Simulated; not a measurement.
Consider the cleavage of the Zn–B bond: `CO[BH][ZnH]` + `C[SiH2]O` → `C[SiH2][O][ZnH]` + `BOC`.

Program: an electronic-structure code. Geometries: PBE0-D4/def2-TZVP. ΔE: electronic, gas phase. CBS: MP2 limit from def2 TZ/QZ plus the TZ coupled-cluster correction, frozen cores. This one scheme is used for every species. DFT in def2-TZVPP. Scalar relativity is left out up to krypton. Each species was taken in one conformer, which may not be the lowest.

```
             level  ΔE (kJ/mol)  difference from CCSD(T)/CBS
            B97M-V       -104.7                          4.7
           PBE0-D4        -95.1                         14.3
          BHLYP-D4       -114.0                         -4.6
          PBE-QIDH       -106.9                          2.5
               PBE        -88.4                         21.0
              BLYP        -99.3                         10.1
            r2SCAN       -105.1                          4.3
RPA@PBE/def2-TZVPP       -107.3                          2.1
      HF/CBS(def2)       -130.0                        -20.6
    CCSD/CBS(def2)       -111.6                         -2.2
       CCSD(T)/CBS       -109.4                            0
```

Largest T1 diagnostic among the species: 0.016.

From PBE to PBE0 (25 % exact exchange), in def2-TZVPP and without D4, ΔE moves by −5.8 kJ/mol. Leaving LDA and LC-ωPBE aside and taking each functional with its dispersion term where it has one, the values, not all of them listed here, spread over 24.6 kJ/mol, from BHLYP-D4 to revPBE-D4. In def2-TZVPP, CCSD(T) changes the Hartree–Fock value by +16.4 kJ/mol (the triples alone add +2.2 kJ/mol) and MP2 by +10.6 kJ/mol.

Wall-clock times of runs on species here (8 to 10 atoms): revPBE-D4/def2-TZVPP single point (4 runs), 0.75 to 3.1 s each on 2 to 4 threads; PBE0-D4/def2-TZVP vibrational analysis (4 runs), 28 s to 2.3 min each on 2 to 4 threads, plus one NVIDIA H100 GPU for one of the runs. They ran on various AMD EPYC and Arm Neoverse processors (where recorded). Some hosts and some GPUs were shared, so the times are rough. The program was a development build.
